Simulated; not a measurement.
`[SiH3]S[SiH2]S[SiH3]` + `[OH][Zn][O][SiH3]` → `[SiH3][O][Zn][O][SiH3]` + `[SiH3]S[SiH2]S`  (ligand exchange at the Si–S bond)

Computed with an electronic-structure code on PBE0-D4/def2-TZVP structures; ΔE is electronic, products minus reactants. CCSD(T)/CBS adds triple-zeta CCSD(T) − MP2 to the extrapolated MP2 energy (def2 sets, frozen cores). Functionals use def2-TZVPP. Scalar relativity is left out up to krypton. Each species was taken in one conformer, which may not be the lowest.

**Question.** Is it downhill or uphill in electronic energy at CCSD(T)/CBS, and by how much? (Best estimate.)

**Answer.** Computed: Downhill: ΔE = -35.9 kJ/mol.

**Question.** What do these levels give: r2SCAN-D4, ωB97X-V, SCS-MP2/def2-TZVPP, HF/def2-QZVPP, MP2/def2-QZVPP, SCS-MP2/def2-QZVPP? (Estimate.)

**Answer.** The program gave: r2SCAN-D4 -32.1, ωB97X-V -37.0, SCS-MP2/def2-TZVPP -44.2, HF/def2-QZVPP -72.8, MP2/def2-QZVPP -32.9, SCS-MP2/def2-QZVPP -42.1 kJ/mol.

Largest T1 diagnostic among the species: 0.016.

In def2-TZVPP, CCSD(T) changes the Hartree–Fock value by +29.7 kJ/mol (the triples alone add +5.5 kJ/mol) and MP2 by +35.6 kJ/mol. The D4 term adds +12.8 kJ/mol with B3LYP and +7.1 kJ/mol with PBE0; it sums over pairs of atoms, weighted by their polarisabilities, and B3LYP, whose exchange is more repulsive, gets the larger term. From PBE to PBE0 (25 % exact exchange), in def2-TZVPP and without D4, ΔE moves by −6.3 kJ/mol.

B3LYP here is the variant with VWN-RPA as its local correlation; programs differ in this.

Wall-clock times of runs on species here (8 to 13 atoms): PBE0-D4/def2-TZVPP single point (4 runs), 2 to 4.8 s each on 2 to 4 threads, plus one NVIDIA H100 GPU for 2 of the runs; PBE0-D4/def2-TZVP vibrational analysis (2 runs), 68 s to 2.7 min each on 2 to 4 threads, plus one NVIDIA H100 GPU for one of the runs. They ran on various AMD EPYC, Arm Neoverse and Intel Xeon processors. The hosts and some GPUs were shared, so the times are rough. The program was a development build.
